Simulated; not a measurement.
Computed with an electronic-structure code on PBE0-D4/def2-TZVP structures; ΔE is electronic, products minus reactants. CCSD(T)/CBS is the MP2 limit (def2-TZVPP, def2-QZVPP) plus CCSD(T) − MP2 in def2-TZVPP, frozen cores. DFT in def2-TZVPP. B3LYP here is the variant with VWN-RPA as its local correlation; programs differ in this. Each species was taken in one conformer, which may not be the lowest. Close contacts that the SMILES don't draw, and that count in the energies: H···Al 2.01 Å in `[AlH2][S][AlH][SiH3]`.

Consider the ligand exchange at the Al–S bond: `[AlH2][S]BS` + `[SiH3][AlH][SH]` → `[AlH2][S][AlH][SiH3]` + `SBS`.

```tsv
level	ΔE (kJ/mol)	difference from CCSD(T)/CBS
revPBE-D4	-29.2	-4.1
BLYP	-9.6	15.5
r2SCAN	-31.2	-6.1
B3LYP	-13.3	11.8
BHLYP	-14.5	10.6
RPA@PBE/def2-TZVPP	-21.7	3.4
HF/def2-SVP	-4.0	21.1
CCSD/def2-SVP	-20.1	5.0
CCSD(T)/def2-TZVPP	-23.6	1.5
MP2/def2-QZVPP	-25.7	-0.6
CCSD(T)/CBS	-25.1	0
```

Largest T1 diagnostic among the species: 0.014.

The D4 term adds −5.6 kJ/mol with B3LYP and −2.8 kJ/mol with PBE0; it sums over pairs of atoms, weighted by their polarisabilities, and B3LYP, whose exchange is more repulsive, gets the larger term. Leaving LDA and LC-ωPBE aside and taking each functional with its dispersion term where it has one, the values, not all of them listed here, spread over 15.2 kJ/mol, from r2SCAN-D4 to BLYP-D4. LDA lies −11.2 kJ/mol from PBE without D4. From BLYP to BHLYP (50 % exact exchange), in def2-TZVPP and without D4, ΔE moves by −4.8 kJ/mol.

CCSD(T)/CBS has its own doubt, a few kJ/mol and more with outer-core shells, so smaller differences from it don't rank the levels.

Wall times of runs on species here (6 to 10 atoms): CCSD(T)/def2-SVP single point (4 runs), 0.95 to 4.2 s each; LC-wPBE/def2-TZVPP single point (3 runs), 2 to 6 s each; MP2/def2-QZVPP single point (4 runs), 11 to 48 s each; PBE0-D4/def2-TZVP vibrational analysis (4 runs), 46 s to 4.4 min each. They ran on 2 threads of Arm Neoverse V1 or Arm Neoverse V2 (where recorded). Some hosts were shared, so the times are rough. The program was a development build.
